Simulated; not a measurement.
Reaction: BPH4 (SMILES PB) → BPH3 (SMILES B[PH], doublet) + H (doublet) (the H-P bond breaks)
Each species at its own B3LYP-D3(BJ)/def2-TZVP minimum.

Property: bond dissociation energy (enthalpy at 298 K, B3LYP-D3(BJ) rigid-rotor harmonic-oscillator terms), in kcal/mol. Open shells are spin-unrestricted; no spin-orbit coupling. CBS(X,Y): correlation extrapolated as X^-3, Hartree-Fock from the larger set. A bracket is a step between two methods taken in the basis named. The functionals are non-relativistic, so their misses hold any scalar relativity. Double hybrids freeze cores in their MP2 part. 'core' is core correlation in cc-pwCVTZ (1s frozen past Ne), 'X2C' scalar relativity in cc-pVTZ-DK, both at CCSD(T). For partners of very few electrons the exact lower level stands in for a higher one.

CCSD(T)/CBS(cc-pV(T+d)Z,cc-pV(Q+d)Z) + [CCSDT(Q) - CCSD(T)]/cc-pV(T+d)Z + core + X2C gives 85.1 kcal/mol.

Task: What does PBE/def2-TZVPD give here, and how do the other levels compare?

Result: PBE gives 81.4 kcal/mol, 3.7 kcal/mol below it. Differences of the others: r2SCAN/def2-TZVPD -3.2; B3LYP/def2-TZVPD -2.2; PBE0/def2-TZVPD -3.6; B2PLYP/def2-TZVPD -2.5; CCSD(T)/CBS(cc-pV(T+d)Z,cc-pV(Q+d)Z) + core + X2C 0.0 kcal/mol. Nearer than PBE: r2SCAN/def2-TZVPD, B3LYP/def2-TZVPD, PBE0/def2-TZVPD, B2PLYP/def2-TZVPD, CCSD(T)/CBS(cc-pV(T+d)Z,cc-pV(Q+d)Z) + core + X2C.
